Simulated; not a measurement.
Geometry optimisation, DFT PBE, scalar-relativistic, plane waves, PAW.

Input file:

```yaml
crystal:
  lattice:
    - [7.67918, 0.0, 0.0]
    - [0.0, 7.67918, 0.0]
    - [0.0, 0.0, 19.254362]
  atoms:
    - { symbol: H, position: [0.409392, 0.0, 0.0519363] }
    - { symbol: H, position: [0.090608, 0.0, 0.0519363] }
    - { symbol: H, position: [0.909392, 0.0, 0.0519363] }
    - { symbol: H, position: [0.590608, 0.0, 0.0519363] }
    - { symbol: H, position: [0.409392, 0.5, 0.0519363] }
    - { symbol: H, position: [0.090608, 0.5, 0.0519363] }
    - { symbol: H, position: [0.909392, 0.5, 0.0519363] }
    - { symbol: H, position: [0.590608, 0.5, 0.0519363] }
    - { symbol: Si, position: [0.25, 0.0, 0.0968871] }
    - { symbol: Si, position: [0.75, 0.0, 0.0968871] }
    - { symbol: Si, position: [0.25, 0.5, 0.0968871] }
    - { symbol: Si, position: [0.75, 0.5, 0.0968871] }
    - { symbol: Si, position: [0.25, 0.25, 0.1673906] }
    - { symbol: Si, position: [0.75, 0.25, 0.1673906] }
    - { symbol: Si, position: [0.25, 0.75, 0.1673906] }
    - { symbol: Si, position: [0.75, 0.75, 0.1673906] }
    - { symbol: Si, position: [0.0, 0.25, 0.2378941] }
    - { symbol: Si, position: [0.5, 0.25, 0.2378941] }
    - { symbol: Si, position: [0.0, 0.75, 0.2378941] }
    - { symbol: Si, position: [0.5, 0.75, 0.2378941] }
    - { symbol: Si, position: [0.0, 0.0, 0.3083977] }
    - { symbol: Si, position: [0.5, 0.0, 0.3083977] }
    - { symbol: Si, position: [0.0, 0.5, 0.3083977] }
    - { symbol: Si, position: [0.5, 0.5, 0.3083977] }
    - { symbol: Si, position: [0.25, 0.0969069, 0.3768237] }
    - { symbol: Si, position: [0.75, 0.0969069, 0.3768237] }
    - { symbol: Si, position: [0.25, 0.4030931, 0.3581266] }
    - { symbol: Si, position: [0.75, 0.4030931, 0.3581266] }
    - { symbol: H, position: [0.25, 0.4689802, 0.4287009] }
    - { symbol: H, position: [0.75, 0.4689802, 0.4287009] }
    - { symbol: O, position: [0.605881, 0.8995648, 0.4126006], spin: 1.0 }
magnetization:
  spin_polarized: true
basis:
  ecutwfc: 420.0
kpoints:
  mp_grid: { grid: [2, 2, 1] }
hamiltonian:
  xc: pbe
  pseudopotentials: { kind: paw, paw: { folder: soft_1 } }
scf:
  occupations: { method: fermi_dirac, width: 0.02 }
  lower_state_search: "off"
relax:
  f_tol: 0.03
  max_steps: 60
  adjacent_minimum: "off"
  constraints: [{ sites: [0, 1, 2, 3, 4, 5, 6, 7, 8, 9, 10, 11] }]
```

Run as:

```bash
$ dft run input.yaml --threads 4 --pin off --max-ram 10240MiB --backend cpu --events-out ev --progress --plain --runs-dir out
```

Task: Where does it end, and by what steps?

Result: It converged. Limits of this set-up: thin slab, slab without dipole correction, a typed lattice constant that wasn't relaxed here. After 10 steps the energy has fallen by 3.528 eV; O31 moved furthest, 0.93 Å.

```csv
step,energy less start (eV),largest force component (eV/Å),accepted
0,0.0000,3.757,yes
1,-1.6787,2.959,yes
2,-2.4201,1.207,yes
3,-2.9177,0.833,yes
4,-3.2380,1.022,yes
5,-3.4541,0.301,yes
6,-3.4979,0.275,yes
7,-3.5234,0.119,yes
8,-3.5266,0.072,yes
9,-3.5274,0.032,yes
10,-3.5276,0.019,yes
```

```xyz
31
Lattice="7.6792 0.0000 0.0000 0.0000 7.6792 0.0000 0.0000 0.0000 19.2544" Properties=species:S:1:pos:R:3
H 3.144 0.000 1.000
H 0.696 0.000 1.000
H 6.983 0.000 1.000
H 4.535 0.000 1.000
H 3.144 3.840 1.000
H 0.696 3.840 1.000
H 6.983 3.840 1.000
H 4.535 3.840 1.000
Si 1.920 0.000 1.865
Si 5.759 0.000 1.865
Si 1.920 3.840 1.865
Si 5.759 3.840 1.865
Si 2.041 1.909 3.190
Si 5.806 1.928 3.163
Si 1.867 5.753 3.238
Si 5.693 5.771 3.284
Si 0.078 1.993 4.418
Si 3.963 1.876 4.635
Si -0.040 5.783 4.640
Si 3.732 5.771 4.686
Si 0.087 0.142 5.833
Si 3.414 -0.016 6.137
Si 0.033 3.798 5.931
Si 3.765 3.781 5.989
Si 1.655 0.648 7.556
Si 5.778 0.942 6.649
Si 1.868 3.069 7.215
Si 5.754 3.283 7.124
H 1.862 3.747 8.557
H 5.823 3.566 8.596
O 4.675 7.587 7.314
```

Whether the end is a true minimum wasn't checked by a vibrational analysis.

Time of the run: 110 s on 4 threads of Intel(R) Xeon(R) Platinum 8488C (Sapphire Rapids), on a shared host, peak memory 2.3 GiB.
